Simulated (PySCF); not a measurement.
Species: C2H8O2Si2.
Z-matrix (Å and degrees, GFN2-xTB geometry), rows numbered from 1:
```
O 
Si  1  1.6225
O   2  1.6386  1  105.49
C   2  1.8760  1  107.33  3   121.03
C   4  1.5433  2  118.19  1   168.74
Si  5  1.8782  4   66.02  2  -117.47
H   1  0.9530  2  118.46  3    29.37
H   2  1.4644  1  110.52  3  -116.67
H   3  0.9517  2  119.62  1   169.91
H   4  1.0861  2  112.97  1   -56.21
H   5  1.0821  4  115.62  6   112.54
H   5  1.0820  4  116.05  6  -114.56
H   6  1.4541  4  117.84  5   103.13
H   6  1.4517  4  120.17  5  -102.35
```

Definitions: NICS(0) = −σiso at the ring centroid; NICS(1) = −σiso and NICS(1)zz = −σzz at ±1 Å along the ring normal z. Level: GIAO PBE0/pcSseg-1 (PySCF, non-relativistic, gas phase) on the GFN2-xTB geometry, one conformer.

Ring bond lengths (Å), with Mayer bond orders in brackets: C4–C5 1.543 (0.87), C5–Si6 1.878 (0.96), Si6–C4 1.885 (0.94).

Give the NICS values of each ring in ppm.

| ring | type | NICS(0) | NICS(1), two faces | NICS(1)zz, two faces | rms pucker (Å) | centre to ring atoms, mean (Å) |
| --- | --- | --- | --- | --- | --- | --- |
| C4–C5–Si6 | 3-membered ring with Si; formal bonds all single | -28.8 | -9.0 / -8.5 | -17.1 / -17.9 | 0.00 | 1.02 |

What do they say, and how far can they be read as aromaticity?

- C4–C5–Si6: mean NICS(1)zz -17.5 ppm, shielded. C4, C5, Si6 have four or more neighbours, and the NICS criterion for π rings isn't applied. NICS(0) lies 20 ppm below the mean NICS(1).

Give the inner angles of the rings and the Hirshfeld charges of the ring atoms.

- C4–C5–Si6: C4 65.6° (-0.212 e), C5 66.0° (-0.172 e), Si6 48.4° (+0.310 e); sum 180.0° against 180° for a flat convex ring.

What are the shieldings of the ring atoms and their hydrogens in the same run (means over atoms taken as equivalent)?

```csv
atoms,environment,σ isotropic (ppm)
C4,sp3 carbon bound to silicon,191.2
C5,sp3 carbon bound to silicon,195.8
Si6,SiH2 silicon,507.6
H10,methine hydrogen,31.61
H11,methylene hydrogen,31.58
H12,methylene hydrogen,31.13
H13,Si–H hydrogen,29.10
H14,Si–H hydrogen,29.25
```

The PBE0/pcSseg-1 NMR shielding run behind this (14 atoms in its input) needed 16 s (wall time) on one thread of Arm Neoverse V2, with a peak memory of 0.72 GiB. The host was shared, so the time is rough.
